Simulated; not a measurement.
The numbers below are computed, except where a source is named.
No4+, configuration [Rn] 5f12 (the NIST ground configuration). Level of theory: Dirac Kohn-Sham, exchange-only LDA, spin-unpolarised, spherical densities, point nucleus; open shells are shared between the two j in proportion to 2j + 1 (a radial shooting solver on a logarithmic mesh with Libxc functionals). Some entries of the table are withheld. Estimate them.

orbital     occ.  eigenvalue (eV)  r(max) (bohr)
1s1/2          2        -149937.4       0.006600
2s1/2          2        -29204.59        0.04104
2p1/2          2        -28237.33            (1)
2p3/2          4        -21744.60            (2)
3s1/2          2        -7635.932         0.1168
3p1/2          2        -7199.709         0.1074
3p3/2          4        -5663.498         0.1277
3d3/2          4        -5008.249            (3)
3d5/2          6        -4718.414            (4)
4s1/2          2        -2088.380         0.2588
4p1/2          2        -1886.933         0.2540
4p3/2          4        -1465.915         0.2922
4d3/2          4        -1157.128         0.2785
4d5/2          6        -1083.484         0.2890
4f5/2          6              (5)         0.2398
4f7/2          8              (6)         0.2443
5s1/2          2        -520.0881         0.5237
5p1/2          2        -436.1275         0.5336
5p3/2          4        -324.2887         0.6091
5d3/2          4        -203.7501         0.6415
5d5/2          6        -187.3072         0.6648
6s1/2          2        -108.8015          1.086
6p1/2          2         -82.7939          1.168
6p3/2          4         -63.8856          1.374
5f5/2    5.14286         -53.3615            (7)
5f7/2    6.85714         -50.7726            (8)

Answer. 
(1) 2p1/2 r(max) (bohr): 0.02830
(2) 2p3/2 r(max) (bohr): 0.03865
(3) 3d3/2 r(max) (bohr): 0.09729
(4) 3d5/2 r(max) (bohr): 0.1025
(5) 4f5/2 eigenvalue (eV): -676.1942
(6) 4f7/2 eigenvalue (eV): -655.4874
(7) 5f5/2 r(max) (bohr): 0.7700
(8) 5f7/2 r(max) (bohr): 0.7859

Run time: the calculation behind this took 0.16 s (wall time) on one thread (processor not recorded).
